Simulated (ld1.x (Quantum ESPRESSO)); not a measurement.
## Pseudopotential generation for astatine (At): TM, PBEsol, scalar-relativistic.

Input for ld1.x (Quantum ESPRESSO) 7.5:

```
&input
   title='At', zed=85., rel=1, dft='PBESOL', iswitch=3,
   config='[Xe] 4f14 5d10 6s1 6p6',
   nld=2, rlderiv=2.40, eminld=-3.0, emaxld=5.0, deld=0.02
 /
 &inputp
   pseudotype=2, tm=.true., lloc=1,
   nlcc=.true., new_core_ps=.true., rcore=1.40,
   file_pseudopw='At.UPF', file_wfcaegen='ae.wfc', file_wfcncgen='nc.wfc', file_beta='beta', file_chi='chi'
 /
2
6S  1  0   1.00   0.00  1.85  1.85  0.0
6P  2  1   6.00   0.00  2.20  2.20  0.0
 &test
   configts(1)='6s1 6p6'
 /
```

Command:

```bash
ld1.x < At.in > At.out
```

Resulting log (shortened: banner, matrices, multipoles, cross overlaps and the repeated all-electron block are left out):

```
Program LD1 v.7.5
     --------------------------- All-electron run ----------------------------

     At
     scalar relativistic calculation

     atomic number is 85.00
     dft =PBESOL   lsd =0 sic =0 latt =0  beta=0.20 tr2=1.0E-14
     Exchange-correlation= PBESOL
                           (   1   4  10   8   0   0   0)
     mesh =1285 r(mesh) = 100.21809 a.u. xmin = -7.00 dx = 0.01250
     1 Ry =  13.60569312 eV, c = 137.03599908

     n l     nl                  e(Ry)          e(Ha)          e(eV)
     1 0     1S 1( 2.00)     -7049.5703     -3524.7852    -95914.2903
     2 0     2S 1( 2.00)     -1278.1268      -639.0634    -17389.8004
     2 1     2P 1( 6.00)     -1086.8082      -543.4041    -14786.7786
     3 0     3S 1( 2.00)      -311.9289      -155.9645     -4244.0093
     3 1     3P 1( 6.00)      -257.6751      -128.8375     -3505.8482
     4 0     4S 1( 2.00)       -73.5360       -36.7680     -1000.5083
     4 1     4P 1( 6.00)       -55.7739       -27.8869      -758.8423
     3 2     3D 1(10.00)      -204.9509      -102.4755     -2788.4995
     5 0     5S 1( 2.00)       -13.8332        -6.9166      -188.2099
     5 1     5P 1( 6.00)        -8.7053        -4.3526      -118.4412
     4 2     4D 1(10.00)       -36.0294       -18.0147      -490.2055
     4 3     4F 1(14.00)       -14.4237        -7.2118      -196.2440
     5 2     5D 1(10.00)        -3.0240        -1.5120       -41.1430
     6 0     6S 1( 1.00)        -1.4980        -0.7490       -20.3815
     6 1     6P 1( 6.00)        -0.5375        -0.2688        -7.3134

     final scf error:  9.2E-16 reached in  26 iterations

     Etot =  -45723.037546 Ry,  -22861.518773 Ha, -622093.617496 eV

     Ekin =   52268.298545 Ry,   26134.149273 Ha,  711146.430070 eV
     Encl = -114606.908509 Ry,  -57303.454254 Ha,-1559306.426946 eV
     Eh   =   17425.865119 Ry,    8712.932560 Ha,  237090.973214 eV
     Exc  =    -810.292701 Ry,    -405.146351 Ha,  -11024.593834 eV

     normalization and overlap integrals

     s(1S/1S) =  1.000000  <r> =   0.0153  <r2> =    0.0003  r(max) =   0.0093
     s(2S/2S) =  1.000000  <r> =   0.0643  <r2> =    0.0049  r(max) =   0.0541
     s(2P/2P) =  1.000000  <r> =   0.0588  <r2> =    0.0042  r(max) =   0.0454
     s(3S/3S) =  1.000000  <r> =   0.1659  <r2> =    0.0315  r(max) =   0.1526
     s(3P/3P) =  1.000000  <r> =   0.1685  <r2> =    0.0330  r(max) =   0.1545
     s(4S/4S) =  1.000000  <r> =   0.3633  <r2> =    0.1489  r(max) =   0.3438
     s(4P/4P) =  1.000000  <r> =   0.3885  <r2> =    0.1714  r(max) =   0.3614
     s(3D/3D) =  1.000000  <r> =   0.1528  <r2> =    0.0273  r(max) =   0.1249
     s(5S/5S) =  1.000000  <r> =   0.7881  <r2> =    0.6950  r(max) =   0.7370
     s(5P/5P) =  1.000000  <r> =   0.8945  <r2> =    0.9000  r(max) =   0.8145
     s(4D/4D) =  1.000000  <r> =   0.4065  <r2> =    0.1905  r(max) =   0.3706
     s(4F/4F) =  1.000000  <r> =   0.4178  <r2> =    0.2071  r(max) =   0.3270
     s(5D/5D) =  1.000000  <r> =   1.1196  <r2> =    1.4387  r(max) =   0.9703
     s(6S/6S) =  1.000000  <r> =   1.9342  <r2> =    4.2139  r(max) =   1.7029
     s(6P/6P) =  1.000000  <r> =   2.5743  <r2> =    7.5954  r(max) =   2.1594

     ------------------------ End of All-electron run ------------------------

     --------------------- Generating NC pseudopotential ---------------------

      Generating local pot.: lloc=1, matching radius rcloc =   2.2000

      Computing core charge for nlcc:

       r > 1.41 : true rho core
      Core charge pseudized with two Bessel functions
      Integrated core pseudo-charge :  23.83

      Wfc   6S  rcut= 1.836  Using Troullier-Martins method

     ------------------- End of pseudopotential generation -------------------

     Computing logarithmic derivative in   2.40156
     Computing logarithmic derivative in   2.40156
     Computing the partial wave expansion
     R is outside the sphere for l=    0 j= 0.00
       no projector for channel:   1

     ---------------------- Testing the pseudopotential ----------------------

     At
     scalar relativistic calculation

     atomic number is 85.00   valence charge is  7.00
     dft =PBESOL   lsd =0 sic =0 latt =0  beta=0.20 tr2=1.0E-14
     mesh =1285 r(mesh) = 100.21809 xmin = -7.00 dx = 0.01250

     n l     nl             e AE (Ry)        e PS (Ry)    De AE-PS (Ry)
     1 0     6S   1( 1.00)       -1.49801       -1.49802        0.00001
     2 1     6P   1( 6.00)       -0.53752       -0.53752        0.00000

     eps = 1.0E-14  iter =  9

     Etot =  -45723.037546 Ry,  -22861.518773 Ha, -622093.617496 eV
     Etotps =   -72.619616 Ry,     -36.309808 Ha,    -988.040213 eV

     Ekin =       6.136198 Ry,       3.068099 Ha,      83.487232 eV
     Encl =     -39.501573 Ry,     -19.750787 Ha,    -537.446287 eV
     Ehrt =      17.767219 Ry,       8.883610 Ha,     241.735332 eV
     Ecxc =     -56.490502 Ry,     -28.245251 Ha,    -768.592432 eV
     (Ecc =     -51.042254 Ry,     -25.521127 Ha,    -694.465245 eV)
     Epseu=      -0.530959 Ry,      -0.265479 Ha,      -7.224058 eV

     ---------------------- End of pseudopotential test ----------------------
```

Generation and configuration tests took about 2.3 s on one core of a shared server CPU.
